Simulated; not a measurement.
All-electron atom: Gd4+ in [Kr] 4d10 4f6 5s2 5p5 6s1 (not the ground configuration). All-electron calculation, scalar-relativistic Kohn-Sham, BLYP, spin-polarised, spherical densities, finite nucleus; open shells are filled with parallel spins first (spin-orbit coupling, left out, can overturn this in heavy ions); Fermi nuclear charge, rms radius 5.1569 fm. Program: a radial shooting solver on a logarithmic mesh with Libxc functionals.

Normalised radial functions P(r) = r R(r), r in bohr:

r         4d down   4f up
0.001421   0.0000  0.0000
0.001641   0.0000  0.0000
0.00191    0.0001  0.0000
0.002206   0.0001  0.0000
0.002568   0.0001  0.0000
0.002966   0.0002  0.0000
0.003453   0.0003  0.0000
0.003987   0.0004  0.0000
0.004642   0.0006  0.0000
0.005361   0.0009  0.0000
0.006241   0.0013  0.0000
0.007208   0.0020  0.0000
0.008391   0.0030  0.0000
0.00969    0.0044  0.0000
0.01128    0.0066  0.0000
0.01303    0.0097  0.0001
0.01517    0.0144  0.0002
0.01752    0.0209  0.0003
0.02023    0.0301  0.0004
0.02355    0.0438  0.0007
0.0272     0.0620  0.0012
0.03166    0.0884  0.0021
0.03657    0.1222  0.0035
0.04257    0.1692  0.0059
0.04916    0.2265  0.0095
0.05723    0.3018  0.0155
0.0661     0.3868  0.0243
0.07695    0.4885  0.0385
0.08887    0.5899  0.0584
0.1035     0.6912  0.0890
0.1195     0.7663  0.1298
0.1391     0.8023  0.1886
0.1606     0.7737  0.2618
0.187      0.6564  0.3594
0.216      0.4516  0.4707
0.2514     0.1406  0.6044
0.2904    -0.2210  0.7395
0.338     -0.6272  0.8795
0.3904    -0.9798  0.9965
0.4508    -1.2463  1.0842
0.5249    -1.3889  1.1319
0.6061    -1.3783  1.1281
0.7057    -1.2329  1.0737
0.815     -1.0107  0.9818
0.9487    -0.7431  0.8536
1.096     -0.5047  0.7151
1.276     -0.3011  0.5638
1.473     -0.1649  0.4265
1.715     -0.0764  0.2980
1.981     -0.0320  0.1980
2.306     -0.0107  0.1185
2.663     -0.0032  0.0665
3.1       -0.0007  0.0322
3.58      -0.0001  0.0142
4.168     0.0000  0.0051
4.813     0.0000  0.0016
5.603     0.0000  0.0004
6.471     0.0000  0.0001
7.534     0.0000  0.0000
8.7       0.0000  0.0000

4d down: eigenvalue -196.26 eV, 1 radial node at r = 0.267 bohr, <r> = 0.633 bohr, 90 % of the charge inside 0.949 bohr. 4f up: eigenvalue -61.405 eV, 0 radial nodes, <r> = 0.786 bohr, 90 % of the charge inside 1.30 bohr.

Cost: the calculation behind this took 0.24 s (wall time) on one thread (processor not recorded).
